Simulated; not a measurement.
Two structures of CH4AlCl2F, closed shell, reached by relaxing down either side of one saddle point (PBE0-D4/def2-TZVP). Energies are electronic, without zero-point energy. Program: an electronic-structure code. Basis: def2-TZVPP and def2-QZVPP. Cores are frozen in the correlated methods. Extrapolation: Hartree–Fock as exp(−7.88 √X), correlation as X^−2.97. First:

Al1  (-0.208, -0.806, 0.402)
C2  (-0.495, 1.077, 0.021)
Cl3  (-1.385, -2.253, -0.571)
Cl4  (0.652, -1.374, 2.236)
H5  (1.669, -0.108, -1.170)
F6  (1.496, -0.941, -0.792)
H7  (-1.381, 1.425, 0.559)
H8  (-0.683, 1.272, -1.040)
H9  (0.335, 1.709, 0.354)
(Å)

Second:

```
9
angstrom
Al 0.3085 -1.3370 0.3301
C -0.2074 1.1771 -0.3301
Cl -1.3789 -2.0807 -0.6279
Cl 0.3485 -1.1538 2.4014
H 0.6474 0.6274 -0.7457
F 1.7442 -1.3839 -0.4650
H -0.6726 0.7267 0.5559
H -0.9649 1.2772 -1.1034
H 0.1753 2.1470 -0.0152
```

Problem. Which bonds change from the first to the second?

Solution. CH₃AlCl₂ ([CH3][Al]([Cl])[Cl]) + HF → AlCl₂F ([F][Al]([Cl])[Cl]) + CH₄; bonds formed: C2–H5; dative contacts that become bonds: Al1–F6; bonds broken: Al1–C2, H5–F6.

Problem. Give the saddle point's structure and its height above each. (An estimate is asked for; the value comes from the calculation.)

Solution. The calculation gives: 7.15 kcal/mol above the first and 42.42 kcal/mol above the second (CCSD(T) at an estimated basis limit (MP2 extrapolated from triple and quadruple zeta, plus CCSD(T) − MP2 in triple zeta)).
```tsv
atom	x (Å)	y (Å)	z (Å)
Al1	-0.0898	-0.9837	0.2979
C2	-0.2812	0.9976	-0.1237
Cl3	-1.2681	-2.2747	-0.8469
Cl4	0.2598	-1.4600	2.3021
H5	1.0369	0.2240	-0.5572
F6	1.5621	-0.7015	-0.5735
H7	-0.4560	1.4571	0.8522
H8	-1.1887	1.0582	-0.7291
H9	0.4250	1.6829	-0.6218
```

T1 diagnostic: at most 0.010.

Labels in which every atom is bracketed show which atoms are joined, not bond orders.

For scale, one of the runs: CCSD(T)/def2-TZVPP, 244 basis functions, launched by `dft run in.yaml --threads 4 --pin off --events-out ev --progress --plain --max-ram 9574MiB`. Hardware: 4 CPU threads of an Arm Neoverse V1, shared host. Wall time 2.4 min; peak host memory 4.6 GiB.
